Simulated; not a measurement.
## Ligand exchange: C3H8BCl + GeH3(NH2) → C3H10BN + GeH3Cl

Gas-phase species: C3H8BCl `CC(C)BCl`, singlet; GeH3(NH2), singlet; C3H10BN `CC(C)BN`, singlet; GeH3Cl `[Cl][GeH3]`, singlet. The partners trade Cl for NH2: B–Cl and Ge–NH2 bonds give way to B–NH2 and Ge–Cl.

Shapes, held fixed at every level: PBE0-D4/def2-TZVP. Flexible molecules stand in one conformer, not always the lowest. Programs: an electronic-structure code. The zero-point and thermal change to 298 K, harmonic and unscaled (PBE0-D4/def2-TZVP), is +5.4 kJ/mol.

Estimate ΔH(298 K) of this reaction.

The highest level, CCSD(T)/def2-TZVPP, gives ΔH(298 K) = -102.7 kJ/mol; the levels span -112.8 to -101.4. The column of differences is taken from that level and isn't an error. No measured value is set beside it here. Relativity is left out for Ge. Outer-core shells of Ge are correlated, in sets that cover them unevenly.

```tsv
level	kind	ΔH(298 K) (kJ/mol)	less CCSD(T)/def2-TZVPP
BHLYP-D4/def2-TZVPP	global hybrid	-112.8	-10.1
PBE0-D4/def2-TZVPP	global hybrid	-109.1	-6.4
wB97M-V/def2-TZVPP	range-separated hybrid	-108.7	-6.0
B2PLYP/def2-TZVPP	double hybrid	-108.6	-5.9
MP2/def2-TZVPP	perturbation theory	-101.4	+1.3
CCSD/def2-TZVPP	coupled cluster or CI	-104.4	-1.7
CCSD(T)/def2-TZVPP	coupled cluster or CI	-102.7	0.0
```

Timing: 24 timed runs behind this (inputs of 5 to 15 atoms) took 1.1 s to 14 min of wall time each (median 5.2 s), on 2 to 4 threads of Arm Neoverse V1 (where recorded). Among them: PBE0-D4/def2-TZVPP single point (4 runs), 1.1 to 3.3 s each; PBE0-D4/def2-TZVP vibrational analysis (4 runs), 14 s to 3.7 min each. This isn't a like-for-like benchmark. Some hosts were shared with other jobs. The program was a development build.
